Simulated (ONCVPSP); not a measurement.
## Plane-wave convergence, ONCV potential for Mo (Z = 42)

molybdenum (Mo), optimised norm-conserving Vanderbilt (ONCV), made with ONCVPSP 4.0.1 (PBEsol, scalar-relativistic). Core [Ar] 3d10, reference 4s2 4p6 4d5 5s1. Waves: 4s+5s: rc 2.20 bohr, ncon 3, nbas 7, qcut 6.7 1/bohr, 2 projectors; 4p: rc 1.65 bohr, ncon 4, nbas 9, qcut 10.6 1/bohr, 2 projectors, debl 2.1 Ha; 4d: rc 1.65 bohr, ncon 4, nbas 7, qcut 8.2 1/bohr, local. Local part: the d channel. Core correction: Teter function, fcfact 2.75, rcfact 1.5.

**Question.** For each optimised wave give the share of its norm inside rc, the residual kinetic energy above qcut (Ha) and the cutoffs (Ha) for errors of 10, 1, 0.1 and 0.01 mHa per electron.

**Answer.**

```tsv
wave	norm inside rc	residual KE	10 mHa	1 mHa	0.1 mHa	0.01 mHa
4s	0.989	2.9e-08	4.5	11.2	14.9	17.5
5s	0.125	2.9e-08	3.6	10.0	14.3	17.3
4p	0.835	3.9e-09	18.3	28.1	34.9	40.6
p projector 2	0.046	1.0e-09	7.9	23.4	32.3	39.0
4d	0.442	8.4e-07	15.1	20.8	25.6	29.6
```

The occupied waves need 28 Ha and 35 Ha for 1 and 0.1 mHa.

Cost: the ONCVPSP run behind this needed 6.9 s of wall time on one thread (processor not recorded).
